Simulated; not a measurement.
Results of a calculation; reference values are marked as such.
Species: Lv. Configuration: [Rn] 5f14 6d10 7s2 7p4 (a chosen configuration; the ground configuration is not known). Code: a radial shooting solver on a logarithmic mesh with Libxc functionals. Model: scalar-relativistic Kohn-Sham, XLYP, spin-polarised, spherical densities, point nucleus; open shells are filled with parallel spins first (spin-orbit coupling, left out, can overturn this in heavy ions).

Unscreened Slater integrals over Kohn-Sham orbitals (cm^-1). They are taken over the spin-up orbitals.

integral,value
"F0(7p,7p)",65324
"F2(7p,7p)",35108
"F0(7p,7s)",76733
"G1(7p,7s)",34828
"F0(7p,6d)",80787
"F2(7p,6d)",26613
"G1(7p,6d)",10938
"G3(7p,6d)",8898.9
"F0(7s,7s)",101650
"F0(7s,6d)",114620
"G2(7s,6d)",38913
"F0(6d,6d)",140290
"F2(6d,6d)",75333
"F4(6d,6d)",51013

Derived for the open shells (J is the average intra-shell exchange parameter used in DFT+U). 7p: J = F2/5 = 7022 cm^-1.

The run behind this needed 0.56 s (wall time) on one thread (processor not recorded).
